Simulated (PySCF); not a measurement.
Isomers of C8H11N, from PySCF 2.14.0, PBE0-D3(BJ)/def2-SVP geometry optimisation, gas phase. One conformer each, no zero-point energy, no frequencies.

Task: Which isomer lies lower at this level?
A. `[CH3:1][NH:2][c:3]1[cH:4][cH:5][cH:6][cH:7][c:8]1[CH3:9]` with C1–N2–C3–C4 -9°: A = 2468, B = 1514, C = 950.5 MHz, dipole 2.13 D
B. `[CH3:1][NH:2][CH2:3][c:4]1[cH:5][cH:6][cH:7][cH:8][cH:9]1` with C1–N2–C3–C4 -177°, N2–C3–C4–C5 33°: A = 4679, B = 885.1, C = 763.0 MHz, dipole 1.03 D

Result: A. That is `CNc1ccccc1C`, 9.6 kcal/mol below the other.

```csv
SMILES,mapped SMILES,E (Eh),relative (kcal/mol),relative (kJ/mol),dipole (D)
CNc1ccccc1C,[CH3:1][NH:2][c:3]1[cH:4][cH:5][cH:6][cH:7][c:8]1[CH3:9],-365.54990,0.0,0.0,2.13
CNCc1ccccc1,[CH3:1][NH:2][CH2:3][c:4]1[cH:5][cH:6][cH:7][cH:8][cH:9]1,-365.53458,9.6,40.2,1.03
```

Timing: of two timed runs behind this (PBE0-D3(BJ)/def2-SVP geometry optimisation; inputs of 20 atoms), the shorter needed 1.7 min of wall time and the longer 2.9 min, on one thread (processor not recorded).
